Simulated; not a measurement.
System: GeHSCl, charge 0, singlet. GeHSCl (SMILES [SH][Ge][Cl]).
B3LYP-D3(BJ)/def2-TZVP minimum from the program:
```xyz
4

Ge     0.4233    -0.5556     0.2872
Cl     0.9328     1.5552    -0.1447
S     -1.7152    -0.4333    -0.4127
H     -1.9601    -1.7262    -0.1272
```
Charge 0, spin multiplicity 1.

Total energies in def2-TZVPP, 18 correlated electrons, 24 frozen orbitals. Open shells are spin-unrestricted; no spin-orbit coupling. Correlated methods leave the cores frozen (noble-gas shells, and filled d and f shells in the p block). No relativity.

```csv
method,program,energy (Eh),minus CCSDT(Q) (mEh)
HF,unnamed code,-2933.07863,525.21
MP2,unnamed code,-2933.53627,67.57
CCSD,unnamed code,-2933.57679,27.05
CCSD(T),unnamed code,-2933.60095,2.89
CCSDT(Q),unnamed code,-2933.60384,0.00
```

Rough core times of the program's runs on a shared machine: CCSD(T) under 20 s, CCSDT(Q) 70 min.
